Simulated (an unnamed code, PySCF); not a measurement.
Energy difference R1 → P1, each structure at its B3LYP-D3(BJ)/def2-TZVP stationary point, reached from a drawn start; harmonic modes at that level show minima.
R1, BGeH7O2 (SMILES B[O][GeH3].O) (charge 0, multiplicity 1):
```xyz
11

O      0.5150     0.2084     0.1384
Ge    -1.2126     0.1875     0.7308
H     -1.5199    -1.2705     1.0711
H     -2.0528     0.7261    -0.4292
H     -1.2549     1.1084     1.9604
B      1.5496     0.8870     0.6662
H      1.3999     1.5805     1.6343
H      2.6165     0.7755     0.1360
O     -0.2289    -1.6928    -1.8291
H      0.3552    -1.1000    -1.3325
H     -0.1670    -1.4099    -2.7464
```
P1, BGeH7O2 (SMILES BO.[OH][GeH3]) (charge 0, multiplicity 1, Z-matrix in Å and degrees):
```
O
H 1 0.9626
Ge 1 1.8114 2 113.79
H 3 1.5288 1 103.28 2 -177.09
H 3 1.5377 4 112.61 1 116.55
H 3 1.5379 4 112.58 5 126.30
H 1 1.7897 2 112.15 3 -140.70
O 7 0.9787 1 173.78 2 72.03
B 8 1.3417 7 113.59 1 -50.16
H 9 1.1954 8 118.05 7 179.86
H 9 1.2029 10 121.37 8 179.93
```

P less R. No zero-point or thermal terms; no spin–orbit coupling. One arrangement of each flexible species, with no search for the lowest. No counterpoise correction.

Correlated levels freeze the cores. In cc and def2 sets filled d and f shells under p-block atoms count as core. CBS: X⁻³ extrapolation of the correlation energy, Hartree–Fock from the larger set.

The values were computed with the unnamed code with Gaussian orbitals; PySCF for the D3/D4 terms. No computed number here is a measurement.

### Question
What reaction energy does PBE-D4/def2-TZVPPD give?

### Answer
-8 kJ/mol

### Question
What reaction energy does MP2/CBS(aug-cc-pVTZ, aug-cc-pVQZ) + ΔCCSD(T)/aug-cc-pVTZ give?

### Answer
-4 kJ/mol

### Question
What is the computed reaction energy (CAM-B3LYP-D3(BJ)/def2-TZVPPD)?

### Answer
-7 kJ/mol
